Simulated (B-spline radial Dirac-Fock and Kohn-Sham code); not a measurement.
Calculated with a radial B-spline solver, using Dirac-Fock energy differences between relaxed states, corrected for Breit and QED terms. Correlation energy is missing from these numbers.

**Question.** An atom or ion in its tabulated ground configuration has these computed binding energies (the last is its least bound level). Which is it?

```
level  binding energy (eV)
   2s              24566.4
2p1/2              23686.6
   3s               6379.8
   4s               1725.9
4p1/2               1543.3
5d5/2                152.7
   5f                35.05
```

**Answer.** Cm³⁺: Z = 96 with 93 electrons, [Rn] 5f7.
